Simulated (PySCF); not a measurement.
In(F)2(Cl)(NH3) (ClF₂H₃InN), SMILES N.[F][In]([F])[Cl] (of its parts, which are bonded in the computed structure), neutral, multiplicity 1.

Geometry optimised at B3LYP-D3(BJ)/def2-SVP. The structure was generated by enumeration; whether it is a known compound was not checked. The def2 effective core potentials stand for the cores of In; spin–orbit coupling is left out.

Calculation: PySCF with PBE/def2-TZVP.

Symmetry labels are those of the subgroup Cs that the program uses (full group Cs).

Computed valence orbital energies around the gap with their symmetry:
```tsv
orbital	symmetry	energy (eV)
HOMO−7	A"	-9.09
HOMO−6	A'	-8.97
HOMO−5	A'	-8.20
HOMO−4	A"	-8.16
HOMO−3	A"	-8.08
HOMO−2	A'	-7.98
HOMO−1	A'	-7.52
HOMO	A"	-7.43
LUMO	A'	-2.83
LUMO+1	A'	-1.26
LUMO+2	A"	0.26
LUMO+3	A'	0.29
```
